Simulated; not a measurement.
Reactions of C$_{2}$H$_{6}$OSSi (`C[SiH](S)C=O`).

Calculated with an electronic-structure code (gas phase, PBE0-D4/def2-TZVP geometries, no zero-point term in ΔE). CCSD(T)/CBS adds triple-zeta CCSD(T) − MP2 to the extrapolated MP2 energy (def2 sets, frozen cores). This one scheme is used for every species. DFT in def2-TZVPP. B3LYP here is the variant with VWN-RPA as its local correlation; programs differ in this. Each species was taken in one conformer, which may not be the lowest.

```csv
reaction,CCSD(T)/CBS(def2) (eV)
`C[SiH](S)C=O` + H–F → `C[SiH](F)S` + `C=O`,?
`C[SiH](S)C=O` + HCl → `C[SiH](S)Cl` + `C=O`,-1.20
`C[SiH](S)C=O` + `N[SiH3]` → `C[SiH](S)N[SiH3]` + `C=O`,-0.87
`C[SiH](S)C=O` + CH₃NH₂ → `CN[SiH](C)S` + `C=O`,-0.72
```

Problem. Fill in the missing values. (Best estimate.)

Solution. Computed: `C[SiH](S)C=O` + H–F → `C[SiH](F)S` + `C=O`: -1.59 eV.

Largest T1 diagnostic: 0.015, for `C=O`.

Wall-clock times of runs on species here: PBE0-D4/def2-TZVP vibrational analysis (8 runs), 1.2 s to 4.4 min each. They ran on 2 to 4 threads of Arm Neoverse V1 or Arm Neoverse V2 (where recorded). Some shared hosts; development build.
